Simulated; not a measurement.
The rubidium ion Rb15+, 22 electrons, occupied as [Ne] 3s2 3p4 3d6 (not the ground configuration). All-electron calculation, scalar-relativistic Kohn-Sham, exchange-only r2SCAN, spin-polarised, spherical densities, finite nucleus; open shells are filled with parallel spins first (spin-orbit coupling, left out, can overturn this in heavy ions); meta-GGA in the generalised Kohn-Sham scheme; Fermi nuclear charge, rms radius 4.2036 fm. Program: a radial shooting solver on a logarithmic mesh with Libxc functionals.

Normalised radial functions P(r) = r R(r), r in bohr:

r	3p down
0.001703	0.0023
0.002384	0.0043
0.003336	0.0079
0.004668	0.0147
0.006531	0.0269
0.00914	0.0490
0.01279	0.0877
0.0179	0.1535
0.02504	0.2590
0.03505	0.4145
0.04904	0.6142
0.06862	0.8111
0.09603	0.8889
0.1344	0.6728
0.188	0.0436
0.2631	-0.8499
0.3682	-1.5145
0.5152	-1.4772
0.721	-0.8592
1.009	-0.2709
1.412	-0.0381

3p down: eigenvalue -624.94 eV, 1 radial node at r = 0.191 bohr, <r> = 0.478 bohr, 90 % of the charge inside 0.714 bohr.

The run behind this took 0.09 s (wall time) on one thread of Arm Neoverse V2. The host was shared with other jobs, which can slow a run.
